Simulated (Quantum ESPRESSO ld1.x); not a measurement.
Problem. The mean radii <r> (bohr) of the occupied orbitals of an atom or ion are listed with their occupations. Method: Dirac Kohn-Sham, LDA (Slater exchange, VWN5 correlation), spin-unpolarised, spherical densities, point nucleus; computed with ld1.x of Quantum ESPRESSO 7.5.

orbital  occ.      <r>
1s1/2       2  0.01237
2s1/2       2  0.05109
2p1/2       2  0.04100
2p3/2       4  0.05210
3s1/2       2   0.1335
3p1/2       2   0.1250
3p3/2       4   0.1448
3d3/2       4   0.1244
3d5/2       6   0.1301
4s1/2       2   0.2886
4p1/2       2   0.2859
4p3/2       4   0.3243
4d3/2       4   0.3184
4d5/2       6   0.3295
4f5/2       6   0.3133
4f7/2       8   0.3186
5s1/2       2   0.5891
5p1/2       2   0.6084
5p3/2       4   0.6898
5d3/2       4   0.7583
5d5/2       6   0.7866
6s1/2       2    1.304
6p1/2       2    1.457
6p3/2       4    1.725
5f5/2       6    1.168
5f7/2       4    1.212

Name the element and its charge. Open shells, if any, fill j = l - 1/2 first.

Solution. Z = 98, californium, charge +2: Cf2+ in [Rn] 5f10. The 1s radius gives Z: for a bare nucleus <r> = (2 gamma + 1)/(2Z) with gamma = sqrt(1 - (Z/c)^2), 0.01223 bohr for Z = 98, and screening makes it slightly larger (0.01237 here). The occupations add up to 96, and the charge is Z minus that.

Timing: the calculation behind this took 0.83 s of wall time on one thread (processor not recorded).
